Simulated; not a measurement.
Reactions of `B[SiH2]OC`.

Program: an electronic-structure code. Geometries: PBE0-D4/def2-TZVP. ΔE: electronic, gas phase. CCSD(T)/CBS is the MP2 limit (def2-TZVPP, def2-QZVPP) plus CCSD(T) − MP2 in def2-TZVPP, frozen cores. This one scheme is used for every species, atoms too. DFT in def2-TZVPP. B3LYP here is the variant with VWN-RPA as its local correlation; programs differ in this. Open shells (•) are unrestricted, without spin–orbit coupling. Spin–orbit coupling would lower the free atoms: a little for B, C, O, Si. Bonds to Se are less sure, by a few kJ/mol each and by 10 to 20 or more in all where they break to atoms, as the def2 sets lack core-valence functions. Scalar relativity is left out up to krypton. One conformer a species, not always the lowest. Close contacts that the SMILES don't draw, and that count in the energies: Cl···B 2.22 Å in `B[SiH2]CCl`; Cl···B 2.28 Å in `B[SiH2][SiH2]Cl`.

| reaction | CCSD/CBS(def2) (kJ/mol) | B3LYP-D4 (kJ/mol) | HF/CBS(def2) (kJ/mol) | ωB97M-V (kJ/mol) | CCSD(T)/CBS(def2) (kJ/mol) |
| --- | --- | --- | --- | --- | --- |
| `B[SiH2]OC` + `[AlH2][SH]` → `B[S][AlH2]` + `CO[SiH3]` | -103 | -104 | -101 | -107 | -106 |
| `B[SiH2]OC` → B• + C• + 7 H• + O• + Si• | 3757 | 3807 | 2883 | 3808 | 3796 |
| `B[SiH2]OC` + `CCl` → `B[SiH2]CCl` + CH₃OH | 104 | 101 | 152 | 91 | 94 |
| `B[SiH2]OC` + `[SiH3]Cl` → `B[SiH2][SiH2]Cl` + CH₃OH | 95 | 88 | 153 | 84 | 85 |
| `B[SiH2]OC` + `OBF` → `BOBF` + `CO[SiH3]` | -139 | -140 | -157 | -141 | -138 |
| `B[SiH2]OC` + `B[Se]C` → `CO[SiH2][Se]C` + `BB` | 8 | 3 | 4 | 3 | 10 |
| `B[SiH2]OC` + `B[SiH2]CF` → `B[SiH](C)CF` + `B[SiH2]O` | -95 | -88 | -77 | -94 | -96 |
| `B[SiH2]OC` → `COB[SiH3]` | -63 | -71 | -51 | -70 | -68 |
| `B[SiH2]OC` → `[CH2]` (triplet) + `B[SiH2]O` | 373 | 383 | 249 | 388 | 383 |
| `B[SiH2]OC` + `[BH2][AlH2]` → `CO[SiH2][BH][AlH2]` + BH₃ | -10 | -12 | -4 | -12 | -12 |

Largest T1 diagnostic: 0.014, for `COB[SiH3]`.

Wall-clock times of runs on species here (3 to 13 atoms): PBE0-D4/def2-TZVPP single point (22 runs), 0.45 to 5.5 s each on 2 to 4 threads, plus one NVIDIA H100 GPU for one of the runs; PBE0-D4/def2-TZVP vibrational analysis (20 runs), 1.9 s to 3.7 min each on 2 to 4 threads. They ran on various AMD EPYC, Arm Neoverse and Intel Xeon processors (where recorded). Some hosts and some GPUs were shared with other jobs. The program was a development build.
